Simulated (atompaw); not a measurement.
**Cutoff test, Tm, PAW (atompaw)**

```
Element                 : thulium
Generator               : atompaw 4.2.0.5
Type                    : PAW
Functional              : PBE
Relativity              : scalar-relativistic
Frozen core             : [Kr] 4d10
Valence charge          : 23
Reference configuration : 4f13 5s2 5p6 5d0 6s1 6p0 (charge +1)
Partial waves           : 5s (bound): rc 2.05 bohr; 6s (bound): rc 2.00 bohr; 5p (bound): rc 1.90 bohr; 6p (bound, empty): rc 2.65 bohr; 5d (bound, empty): rc 3.00 bohr; 5d channel at 0.55 Ry: rc 3.00 bohr; 4f (bound): rc 1.05 bohr; 4f channel at -0.4 Ry: rc 1.05 bohr
Local potential         : troulliermartins scheme with l = 4 at 0 Ry, radius 2.35 bohr
Core correction         : smooth core density matched at 2.65 bohr
Augmentation charge     : gaussian compensation charge, radius 2.70 bohr; PAW radius 3.00 bohr; waves and projectors: custom polynom gramschmidtortho
```

The pseudo-atom Hamiltonian at the reference potential is diagonalised in spherical Bessel functions j_l(qr) that vanish at 20 bohr, with q² up to the cutoff. All-electron valence levels (Ry): 5s -4.4179, 6s -0.6737, 5p -2.4710, 6p -0.4046, 5d -0.4824, 4f -0.7165.

Q: How do the lowest levels (Ry) of each channel move with the cutoff, and are there ghosts?

A:

```tsv
cutoff (Ry)	s #1	s #2	p #1	p #2	p #3	d #1	f #1	f #2	Σ f·Δε (mRy)
8	-4.3860	-0.6664	-1.8900	-0.4019	-0.1328	-0.4795	-0.0737	0.0212	11913.5
15	-4.4172	-0.6736	-2.4642	-0.4045	-0.1333	-0.4822	-0.0738	0.0208	8397.1
25	-4.4177	-0.6737	-2.4704	-0.4046	-0.1334	-0.4824	-0.0740	0.0203	8356.1
35	-4.4178	-0.6737	-2.4709	-0.4046	-0.1334	-0.4824	-0.0741	0.0200	8351.3
50	-4.4178	-0.6737	-2.4710	-0.4046	-0.1334	-0.4824	-0.0745	0.0189	8346.1
70	-4.4178	-0.6737	-2.4710	-0.4046	-0.1334	-0.4824	-0.3941	-0.0724	4191.4
100	-4.4178	-0.6737	-2.4710	-0.4046	-0.1334	-0.4824	-0.7027	-0.0731	178.8
140	-4.4178	-0.6737	-2.4710	-0.4046	-0.1334	-0.4824	-0.7089	-0.0731	98.8
180	-4.4178	-0.6737	-2.4710	-0.4046	-0.1334	-0.4824	-0.7153	-0.0731	16.2
260	-4.4178	-0.6737	-2.4710	-0.4046	-0.1334	-0.4824	-0.7162	-0.0731	3.4
400	-4.4178	-0.6737	-2.4710	-0.4046	-0.1334	-0.4824	-0.7165	-0.0731	0.0
```

Result: no extra level below or beside the all-electron valence levels (s, p, d, f tested); 10 mRy is reached at 200 Ry and 1 mRy at 300 Ry.

Cost: the atompaw run behind this took 18 s of wall time on one thread (processor not recorded).
